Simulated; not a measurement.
The numbers below are computed, except where a source is named.
Task: All-electron atom: Es3+ in [Rn] 5f10. Level of theory: Dirac Kohn-Sham, BLYP, spin-unpolarised, spherical densities, point nucleus; open shells are shared between the two j in proportion to 2j + 1; speed of light set to 685.18 atomic units (5 times the physical value, a model run) (a radial shooting solver on a logarithmic mesh with Libxc functionals). Some entries of the table are withheld. Estimate them.

orbital     occ.  eigenvalue (hartree)  <r> (bohr)  r(max) (bohr)
1s1/2          2             -4323.905     0.01516        0.01003
2s1/2          2             -764.1397     0.06324        0.05434
2p1/2          2             -741.1600     0.05320        0.04190
2p3/2          4             -735.6009     0.05359        0.04223
3s1/2          2             -197.9008      0.1568         0.1464
3p1/2          2                   (1)      0.1484         0.1369
3p3/2          4                   (2)      0.1490         0.1375
3d3/2          4             -164.0245         (3)         0.1068
3d5/2          6             -163.6679         (4)         0.1070
4s1/2          2             -52.49354      0.3305         0.3165
4p1/2          2             -47.09284      0.3286         0.3125
4p3/2          4             -46.75118      0.3299         0.3137
4d3/2          4             -36.69541      0.3234            (5)
4d5/2          6             -36.60743      0.3238            (6)
4f5/2          6             -22.59049      0.3056         0.2512
4f7/2          8             -22.56345      0.3058         0.2514
5s1/2          2             -12.23732      0.6683         0.6380
5p1/2          2             -10.04325      0.6919         0.6535
5p3/2          4              -9.95634      0.6946         0.6559
5d3/2          4                   (7)      0.7581         0.6933
5d5/2          6                   (8)      0.7591         0.6942
6s1/2          2              -2.41088       1.495          1.362
6p1/2          2              -1.79195       1.666          1.484
6p3/2          4              -1.77853       1.674          1.491
5f5/2    4.28571              -1.52243       1.017         0.8080
5f7/2    5.71429              -1.51914       1.018         0.8086

Result: 
(1) 3p1/2 eigenvalue (hartree): -186.4984
(2) 3p3/2 eigenvalue (hartree): -185.2210
(3) 3d3/2 <r> (bohr): 0.1287
(4) 3d5/2 <r> (bohr): 0.1289
(5) 4d3/2 r(max) (bohr): 0.3002
(6) 4d5/2 r(max) (bohr): 0.3006
(7) 5d3/2 eigenvalue (hartree): -6.08678
(8) 5d5/2 eigenvalue (hartree): -6.06780

Timing: the run behind this took 0.29 s (wall time) on one thread of Intel Xeon Platinum 8259CL. The host was shared with other jobs.
